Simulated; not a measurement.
Fm2+, configuration [Rn] 5f12.

Method: Dirac Kohn-Sham, PBE, spin-unpolarised, spherical densities, point nucleus; open shells fill j = l - 1/2 first; computed with a radial shooting solver on a logarithmic mesh with Libxc functionals.

Energy parts (hartree):
| part | energy |
|---|---|
| total | -34922.5395 |
| kinetic | 45297.5667 |
| electron-nucleus | -92470.1030 |
| Hartree | 12811.3183 |
| exchange-correlation | -561.3216 |

Orbitals (lengths in bohr, moments of r in powers of bohr; r(max) is where P^2 peaks):
| orbital | occ. | eigenvalue (hartree) | <r> | r(max) |
|---|---|---|---|---|
| 1s1/2 | 2 | -5239.779 | 0.01196 | 0.006885 |
| 2s1/2 | 2 | -1011.326 | 0.04936 | 0.04243 |
| 2p1/2 | 2 | -977.0785 | 0.03949 | 0.02950 |
| 2p3/2 | 4 | -761.8588 | 0.05089 | 0.03955 |
| 3s1/2 | 2 | -262.1744 | 0.1292 | 0.1205 |
| 3p1/2 | 2 | -246.7363 | 0.1208 | 0.1110 |
| 3p3/2 | 4 | -196.0583 | 0.1412 | 0.1307 |
| 3d3/2 | 4 | -172.7068 | 0.1211 | 0.09984 |
| 3d5/2 | 6 | -162.9909 | 0.1270 | 0.1049 |
| 4s1/2 | 2 | -70.25032 | 0.2788 | 0.2672 |
| 4p1/2 | 2 | -63.15238 | 0.2759 | 0.2626 |
| 4p3/2 | 4 | -49.39504 | 0.3148 | 0.2999 |
| 4d3/2 | 4 | -38.45507 | 0.3084 | 0.2864 |
| 4d5/2 | 6 | -36.01817 | 0.3195 | 0.2967 |
| 4f5/2 | 6 | -21.60208 | 0.3022 | 0.2476 |
| 4f7/2 | 8 | -20.92531 | 0.3075 | 0.2520 |
| 5s1/2 | 2 | -16.50721 | 0.5668 | 0.5436 |
| 5p1/2 | 2 | -13.59279 | 0.5843 | 0.5551 |
| 5p3/2 | 4 | -10.03361 | 0.6660 | 0.6293 |
| 5d3/2 | 4 | -5.83646 | 0.7284 | 0.6660 |
| 5d5/2 | 6 | -5.31181 | 0.7564 | 0.6892 |
| 6s1/2 | 2 | -2.73379 | 1.254 | 1.142 |
| 6p1/2 | 2 | -1.87476 | 1.400 | 1.239 |
| 6p3/2 | 4 | -1.33372 | 1.677 | 1.461 |
| 5f5/2 | 6 | -0.75235 | 1.093 | 0.8182 |
| 5f7/2 | 6 | -0.68024 | 1.136 | 0.8360 |

The highest occupied level is 5f7/2 at -18.510 eV. Summed over all electrons, <r^2> = 52.73 bohr^2, which gives a Langevin (diamagnetic) susceptibility term of -41.8 x 10^-6 cm^3/mol.

Run on one thread of a shared host, so times are rough (Arm Neoverse V2): 0.21 s of CPU time, 0.21 s wall, 16 iterations on 2587 mesh points.
